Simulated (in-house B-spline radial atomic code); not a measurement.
Orbital energies and mean radii along the 81-electron series, configuration 1s2 2s2 2p6 3s2 3p6 3d10 4s2 4p6 4d10 4f14 5s2 5p6 5d10 5f5/2(1) 6s2. The effective charge is n√(-2ε), a non-relativistic measure. Computed with a radial B-spline atomic code at the basis-set limit: Dirac-Hartree-Fock, jj configuration that fills j = l - 1/2 first, finite nuclei.

For ions that NIST doesn't list, the configuration is carried over from the isoelectronic series.

```json
{"ion": "Hs27+", "Z": "108", "energy of 5p1/2 (Eh)": "-46.402", "mean radius of 5p1/2 (bohr)": "0.48722", "energy of 5p3/2 (Eh)": "-39.688", "mean radius of 5p3/2 (bohr)": "0.5551", "effective charge of 5p1/2": "48.167"}
{"ion": "Mt28+", "Z": "109", "energy of 5p1/2 (Eh)": "?", "mean radius of 5p1/2 (bohr)": "?", "energy of 5p3/2 (Eh)": "?", "mean radius of 5p3/2 (bohr)": "?", "effective charge of 5p1/2": "?"}
{"ion": "Ds29+", "Z": "110", "energy of 5p1/2 (Eh)": "-51.407", "mean radius of 5p1/2 (bohr)": "0.4682", "energy of 5p3/2 (Eh)": "-43.746", "mean radius of 5p3/2 (bohr)": "0.53661", "effective charge of 5p1/2": "50.699"}
{"ion": "Rg30+", "Z": "111", "energy of 5p1/2 (Eh)": "-54.02", "mean radius of 5p1/2 (bohr)": "0.45908", "energy of 5p3/2 (Eh)": "-45.843", "mean radius of 5p3/2 (bohr)": "0.52782", "effective charge of 5p1/2": "51.971"}
{"ion": "Cn31+", "Z": "112", "energy of 5p1/2 (Eh)": "-56.709", "mean radius of 5p1/2 (bohr)": "0.4502", "energy of 5p3/2 (Eh)": "-47.984", "mean radius of 5p3/2 (bohr)": "0.5193", "effective charge of 5p1/2": "53.249"}
{"ion": "Fl33+", "Z": "114", "energy of 5p1/2 (Eh)": "-62.322", "mean radius of 5p1/2 (bohr)": "0.43312", "energy of 5p3/2 (Eh)": "-52.403", "mean radius of 5p3/2 (bohr)": "0.50307", "effective charge of 5p1/2": "55.822"}
{"ion": "Mc34+", "Z": "115", "energy of 5p1/2 (Eh)": "-65.251", "mean radius of 5p1/2 (bohr)": "0.42489", "energy of 5p3/2 (Eh)": "-54.68", "mean radius of 5p3/2 (bohr)": "0.49532", "effective charge of 5p1/2": "57.119"}
{"ion": "Lv35+", "Z": "116", "energy of 5p1/2 (Eh)": "?", "mean radius of 5p1/2 (bohr)": "?", "energy of 5p3/2 (Eh)": "?", "mean radius of 5p3/2 (bohr)": "?", "effective charge of 5p1/2": "?"}
{"ion": "Ts36+", "Z": "117", "energy of 5p1/2 (Eh)": "?", "mean radius of 5p1/2 (bohr)": "?", "energy of 5p3/2 (Eh)": "?", "mean radius of 5p3/2 (bohr)": "?", "effective charge of 5p1/2": "?"}
{"ion": "Og37+", "Z": "118", "energy of 5p1/2 (Eh)": "-74.553", "mean radius of 5p1/2 (bohr)": "0.40133", "energy of 5p3/2 (Eh)": "-61.781", "mean radius of 5p3/2 (bohr)": "0.47342", "effective charge of 5p1/2": "61.054"}
```

**Question.** Fill in the row of Mt28+.

**Answer.** energy of 5p1/2 (Eh): -48.868; mean radius of 5p1/2 (bohr): 0.47757; energy of 5p3/2 (Eh): -41.695; mean radius of 5p3/2 (bohr): 0.5457; effective charge of 5p1/2: 49.431.

**Question.** Fill in the row of Lv35+.

**Answer.** energy of 5p1/2 (Eh): -68.264; mean radius of 5p1/2 (bohr): 0.41686; energy of 5p3/2 (Eh): -57.002; mean radius of 5p3/2 (bohr): 0.4878; effective charge of 5p1/2: 58.422.

**Question.** Fill in the row of Ts36+.

**Answer.** energy of 5p1/2 (Eh): -71.363; mean radius of 5p1/2 (bohr): 0.40901; energy of 5p3/2 (Eh): -59.369; mean radius of 5p3/2 (bohr): 0.48051; effective charge of 5p1/2: 59.734.

**Question.** How does the screening of 5p1/2 change?

**Answer.** Z less the effective charge goes from 59.83 at Z = 108 to 56.95 at Z = 118.

Run times: 10 timed runs behind this took 0.94 to 1.6 s of wall time each (median 1.3 s), on one thread (processor not recorded).
